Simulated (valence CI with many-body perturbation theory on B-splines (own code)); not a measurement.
E1 transitions of No⁸⁶⁺

Method: configuration interaction combined with many-body perturbation theory (CI+MBPT): six valence electrons over a frozen Dirac-Fock core [Ne], a basis of 9 s, 9 p, 8 d, 6 f, 3 g, 1 h functions for each j, with the one-electron correlation potential Σ1 (screened to all orders), the two-electron term Σ2, the three-electron term Σ3, Breit, model QED; selected single and double excitations, second order for the rest, scaled by the run's own slope (own B-spline code, finite nucleus).

The last digits are not significant, and no measured levels were compared; by estimate large intervals hold to a few tenths of a per cent, small ones and those within an open d or f shell to about a per cent. Among the levels kept, up to 1400 cm⁻¹ of a level comes from second order outside the variational space, and about a tenth of that is noise between levels of different J, which matters for small intervals.

Lines 101 to 150 of 194 in falling wavelength, among levels below 2515.0 eV, chosen from the strongest by gf and those to the six lowest levels. Wavelengths and rates use the calculated energies. Electric multipoles are in the length gauge with retardation, E1 and E2 with the static RPA response of the core. Weak lines are less certain than strong ones. Lines between different terms over intervals too small for the method are left out, as are lines whose strength nearly cancels. The highest levels of a list are the least certain.

Levels are named by their leading jj configuration (3d3/2^4 stands for four electrons in 3d with j = 3/2), which in mixed levels can hold well under half, so a name can repeat and another be missing. Letters in brackets count levels of one name in rising energy.

| λ vac (Å) | Upper | Lower | A (s⁻¹) | log gf | Branch % |
| --- | --- | --- | --- | --- | --- |
| 17.54 | (3s^2 3p1/2 3p3/2^2 3d5/2) J=1 | (3s^2 3p1/2 3p3/2^3) J=2 | 4.84e+11 | -1.17 | 55.0 |
| 17.25 | (3s^2 3p1/2^2 3d5/2^2) J=2 | (3s^2 3p1/2^2 3p3/2 3d5/2) J=1 | 9.23e+11 | -0.69 | 24.3 |
| 17.24 | (3s^2 3p1/2 3p3/2^2 3d5/2) J=1 | (3s^2 3p1/2 3p3/2^3) J=1 | 2.85e+11 | -1.42 | 32.4 |
| 17.18 | (3s^2 3p1/2^2 3d5/2^2) J=4 | (3s^2 3p1/2^2 3p3/2 3d5/2) J=3 | 2.48e+12 | 0.00 | 72.4 |
| 17.17 | (3s^2 3p1/2 3p3/2^2 3d5/2) J=0 | (3s^2 3p1/2 3p3/2^3) J=1 | 7.49e+11 | -1.48 | 96.6 |
| 17.07 | (3s^2 3p1/2^2 3d3/2 3d5/2) J=3 | (3s^2 3p1/2^2 3p3/2 3d3/2) J=3 | 3.03e+11 | -1.03 | 17.3 |
| 17.01 | (3s^2 3p1/2^2 3p3/2 3d5/2) J=2 | (3s^2 3p1/2^2 3p3/2^2) J=2 | 1.13e+12 | -0.61 | 100.0 |
| 16.95 | (3s^2 3p1/2 3p3/2^2 3d5/2) J=2 [a] | (3s^2 3p1/2 3p3/2^3) J=2 | 2.46e+10 | -2.28 | 17.3 |
| 16.82 | (3s^2 3p1/2^2 3d5/2^2) J=2 | (3s^2 3p1/2^2 3p3/2 3d5/2) J=3 | 4.76e+11 | -1.00 | 12.5 |
| 16.76 | (3s^2 3p1/2^2 3d3/2 3d5/2) J=3 | (3s^2 3p1/2^2 3p3/2 3d3/2) J=2 | 1.41e+12 | -0.38 | 80.6 |
| 16.71 | (3s^2 3p1/2^2 3d3/2 3d5/2) J=2 | (3s^2 3p1/2^2 3p3/2 3d3/2) J=1 | 1.11e+12 | -0.64 | 59.0 |
| 16.70 | (3s^2 3p1/2^2 3p3/2 3d5/2) J=1 | (3s^2 3p1/2^2 3p3/2^2) J=0 | 1.77e+12 | -0.65 | 88.9 |
| 16.69 | (3s^2 3p1/2^2 3d3/2 3d5/2) J=2 | (3s^2 3p1/2^2 3p3/2 3d3/2) J=3 | 5.86e+10 | -1.91 | 3.1 |
| 16.66 | (3s^2 3p1/2 3p3/2^2 3d5/2) J=2 [a] | (3s^2 3p1/2 3p3/2^3) J=1 | 8.28e+10 | -1.76 | 58.3 |
| 16.62 | (3s^2 3p1/2 3p3/2^2 3d5/2) J=2 [b] | (3s^2 3p1/2 3p3/2^3) J=2 | 5.62e+11 | -0.93 | 18.4 |
| 16.58 | (3s^2 3p1/2^2 3d3/2 3d5/2) J=4 | (3s^2 3p1/2^2 3p3/2 3d3/2) J=3 | 1.87e+12 | -0.16 | 97.6 |
| 16.51 | (3s^2 3p1/2^2 3d3/2 3d5/2) J=1 | (3s^2 3p1/2^2 3p3/2 3d3/2) J=0 | 9.44e+11 | -0.94 | 48.1 |
| 16.50 | (3s^2 3p1/2^2 3d3/2 3d5/2) J=1 | (3s^2 3p1/2^2 3p3/2 3d3/2) J=1 | 8.69e+11 | -0.97 | 44.2 |
| 16.43 | (3s^2 3p1/2^2 3p3/2 3d5/2) J=3 | (3s^2 3p1/2^2 3p3/2^2) J=2 | 3.09e+12 | -0.06 | 100.0 |
| 16.40 | (3s^2 3p1/2^2 3d3/2 3d5/2) J=2 | (3s^2 3p1/2^2 3p3/2 3d3/2) J=2 | 6.82e+11 | -0.86 | 36.3 |
| 16.37 | (3s^2 3p1/2^2 3d5/2^2) J=0 | (3s^2 3p1/2^2 3p3/2 3d5/2) J=1 | 4.14e+12 | -0.78 | 100.0 |
| 16.35 | (3s^2 3p1/2 3p3/2^2 3d5/2) J=2 [b] | (3s^2 3p1/2 3p3/2^3) J=1 | 2.45e+12 | -0.31 | 80.2 |
| 16.29 | (3s^2 3p1/2^2 3d5/2^2) J=4 | (3s^2 3p1/2^2 3p3/2 3d5/2) J=4 | 9.40e+11 | -0.47 | 27.4 |
| 16.26 | (3s^2 3p1/2^2 3d5/2^2) J=2 | (3s^2 3p1/2^2 3p3/2 3d5/2) J=2 | 2.39e+12 | -0.33 | 62.9 |
| 16.20 | (3s^2 3p1/2^2 3d3/2 3d5/2) J=1 | (3s^2 3p1/2^2 3p3/2 3d3/2) J=2 | 1.16e+11 | -1.86 | 5.9 |
| 16.04 | (3s^2 3p1/2^2 3p3/2 3d5/2) J=1 | (3s^2 3p1/2^2 3p3/2^2) J=2 | 2.21e+11 | -1.59 | 11.1 |
| 11.22 | (3s^2 3p1/2^2 3d5/2^2) J=4 | (3s^2 3p1/2^2 3p3/2 3d3/2) J=3 | 4.73e+09 | -3.09 | 0.1 |
| 11.08 | (3s^2 3p1/2^2 3d5/2^2) J=2 | (3s^2 3p1/2^2 3p3/2 3d3/2) J=1 | 5.43e+09 | -3.30 | 0.1 |
| 11.07 | (3s^2 3p1/2^2 3d5/2^2) J=2 | (3s^2 3p1/2^2 3p3/2 3d3/2) J=3 | 1.36e+09 | -3.90 | 0.0 |
| 10.94 | (3s^2 3p1/2^2 3d5/2^2) J=2 | (3s^2 3p1/2^2 3p3/2 3d3/2) J=2 | 2.11e+09 | -3.72 | 0.1 |
| 10.70 | (3s^2 3p1/2^2 3d5/2^2) J=0 | (3s^2 3p1/2^2 3p3/2 3d3/2) J=1 | 3.14e+08 | -5.27 | 0.0 |
| 8.971 | (3s^2 3p1/2 3p3/2^3) J=1 | (3s^2 3p1/2^2 3p3/2 3d3/2) J=0 | 2.84e+09 | -3.99 | 4.4 |
| 8.967 | (3s^2 3p1/2 3p3/2^3) J=1 | (3s^2 3p1/2^2 3p3/2 3d3/2) J=1 | 5.14e+09 | -3.73 | 8.0 |
| 8.887 | (3s^2 3p1/2 3p3/2^3) J=2 | (3s^2 3p1/2^2 3p3/2 3d3/2) J=1 | 1.87e+10 | -2.96 | 29.0 |
| 8.883 | (3s^2 3p1/2 3p3/2^3) J=2 | (3s^2 3p1/2^2 3p3/2 3d3/2) J=3 | 6.56e+07 | -5.41 | 0.1 |
| 8.877 | (3s^2 3p1/2 3p3/2^3) J=1 | (3s^2 3p1/2^2 3p3/2 3d3/2) J=2 | 1.60e+06 | -7.25 | 0.0 |
| 8.798 | (3s^2 3p1/2 3p3/2^3) J=2 | (3s^2 3p1/2^2 3p3/2 3d3/2) J=2 | 1.56e+10 | -3.04 | 24.2 |
| 7.426 | (3s 3p1/2^2 3p3/2^2 3d3/2) J=4 | (3s^2 3p1/2^2 3p3/2 3d5/2) J=3 | 1.65e+11 | -1.91 | 1.8 |
| 7.339 | (3s 3p1/2^2 3p3/2^2 3d3/2) J=3 | (3s^2 3p1/2^2 3p3/2 3d5/2) J=2 | 6.64e+10 | -2.43 | 0.8 |
| 7.292 | (3s 3p1/2^2 3p3/2^2 3d3/2) J=2 [b] | (3s^2 3p1/2^2 3p3/2 3d5/2) J=1 | 9.41e+10 | -2.43 | 0.6 |
| 7.262 | (3s^2 3p1/2 3p3/2 3d3/2^2) J=3 [a] | (3s^2 3p1/2^2 3p3/2 3d5/2) J=3 | 3.60e+10 | -2.70 | 0.3 |
| 6.103 | (3s 3p1/2^2 3p3/2^2 3d3/2) J=2 [a] | (3s^2 3p1/2^2 3p3/2 3d3/2) J=1 | 3.72e+12 | -0.98 | 66.2 |
| 6.101 | (3s 3p1/2^2 3p3/2^2 3d3/2) J=2 [a] | (3s^2 3p1/2^2 3p3/2 3d3/2) J=3 | 2.29e+10 | -3.20 | 0.4 |
| 6.088 | (3s 3p1/2^2 3p3/2^2 3d3/2) J=1 [a] | (3s^2 3p1/2^2 3p3/2 3d3/2) J=0 | 4.38e+12 | -1.14 | 56.6 |
| 6.087 | (3s 3p1/2^2 3p3/2^2 3d3/2) J=1 [a] | (3s^2 3p1/2^2 3p3/2 3d3/2) J=1 | 3.10e+12 | -1.29 | 40.0 |
| 6.061 | (3s 3p1/2^2 3p3/2^2 3d3/2) J=2 [a] | (3s^2 3p1/2^2 3p3/2 3d3/2) J=2 | 1.79e+12 | -1.31 | 31.8 |
| 6.057 | (3s 3p1/2^2 3p3/2^2 3d3/2) J=3 | (3s^2 3p1/2^2 3p3/2 3d3/2) J=3 | 4.71e+11 | -1.74 | 5.4 |
| 6.045 | (3s 3p1/2^2 3p3/2^2 3d3/2) J=1 [a] | (3s^2 3p1/2^2 3p3/2 3d3/2) J=2 | 1.36e+11 | -2.65 | 1.8 |
| 6.040 | (3s 3p1/2^2 3p3/2^2 3d3/2) J=4 | (3s^2 3p1/2^2 3p3/2 3d3/2) J=3 | 8.69e+12 | -0.37 | 97.2 |
| 6.037 | (3s^2 3p1/2 3p3/2^2 3d3/2) J=1 [a] | (3s^2 3p1/2^2 3p3/2^2) J=0 | 1.80e+12 | -1.53 | 33.5 |

(1) How does gf follow from A for the line at 11.08 Å?

Results:

(1) gf = 1.4992 × (2J+1)_upper × A / σ², with σ = 9028102 cm⁻¹ and 2J+1 = 5: gf = 0.000499.

Timing: the run behind this needed 6.2 min (wall time) on one thread of Intel Xeon at 2.3 GHz. The host was shared with other jobs.
